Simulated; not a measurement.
These are the program with PBE-D3(BJ)/def2-SVP // PBE0-D3(BJ)/def2-SVP values and carry that method's errors. All species are isolated molecules in the gas phase. One relaxed conformer stands for a flexible species; it need not be the lowest.  In the def2 sets, heavy atoms carry core potentials.

Reference species (SMILES): `[N]([Sn]([N](C)C)([CH]=C)[N](C)C)(C)C` (neutral, multiplicity 1).

```yaml
HOMO: -4.24 eV
adiabatic ionisation energy (no zero-point term): 6.36 eV
vertical ionisation energy (Delta-SCF): 6.50 eV
```

After one change: the HOMO stays essentially unchanged; the adiabatic ionisation energy (no zero-point term) rises by 0.04 eV; the vertical ionisation energy (Delta-SCF) drops by 0.10 eV.

**Question.** What was changed between the two runs? The new species is one of these.
A) `C[N](C)[Sn]([CH2]c1ccccc1)([N](C)C)[N](C)C`
B) `C[N](C)[Sn]([CH2]C(F)(F)F)([N](C)C)[N](C)C`
C) `C[N](C)[Sn]([N](C)C)([N](C)C)[C](F)(F)F`

**Answer.** A, `C[N](C)[Sn]([CH2]c1ccccc1)([N](C)C)[N](C)C`
